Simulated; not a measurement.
The numbers below are computed, except where a source is named.
Q: The mean radii <r> (bohr) of the occupied orbitals of an atom or ion are listed with their occupations. Code: a radial shooting solver on a logarithmic mesh with Libxc functionals. Model: Dirac Kohn-Sham, LDA (Slater exchange, Perdew-Wang correlation), spin-unpolarised, spherical densities, finite nucleus; Fermi nuclear charge, rms radius of each element as measured or else 0.836 A^(1/3) + 0.57 fm.

| orbital | occ. | <r> |
|---|---|---|
| 1s1/2 | 2 | 0.01481 |
| 2s1/2 | 2 | 0.06152 |
| 2p1/2 | 2 | 0.05013 |
| 2p3/2 | 4 | 0.05968 |
| 3s1/2 | 2 | 0.1600 |
| 3p1/2 | 2 | 0.1507 |
| 3p3/2 | 4 | 0.1680 |
| 3d3/2 | 4 | 0.1453 |
| 3d5/2 | 6 | 0.1505 |
| 4s1/2 | 2 | 0.3503 |
| 4p1/2 | 2 | 0.3496 |
| 4p3/2 | 4 | 0.3853 |
| 4d3/2 | 4 | 0.3851 |
| 4d5/2 | 6 | 0.3962 |
| 4f5/2 | 6 | 0.3944 |
| 4f7/2 | 8 | 0.4001 |
| 5s1/2 | 2 | 0.7499 |
| 5p1/2 | 2 | 0.7878 |
| 5p3/2 | 4 | 0.8706 |
| 5d3/2 | 4 | 1.010 |
| 5d5/2 | 6 | 1.042 |
| 6s1/2 | 2 | 1.685 |
| 6p1/2 | 2 | 1.878 |
| 6p3/2 | 1 | 2.068 |

Name the element and its charge. Open shells, if any, fill j = l - 1/2 first.

A: Z = 87, francium, charge +4: Fr4+ in [Hg] 6p3. The 1s radius gives Z: for a bare nucleus <r> = (2 gamma + 1)/(2Z) with gamma = sqrt(1 - (Z/c)^2), 0.01463 bohr for Z = 87, and screening makes it slightly larger (0.01481 here). The occupations add up to 83, and the charge is Z minus that.

Timing: the run behind this needed 0.19 s of wall time on one thread (processor not recorded).
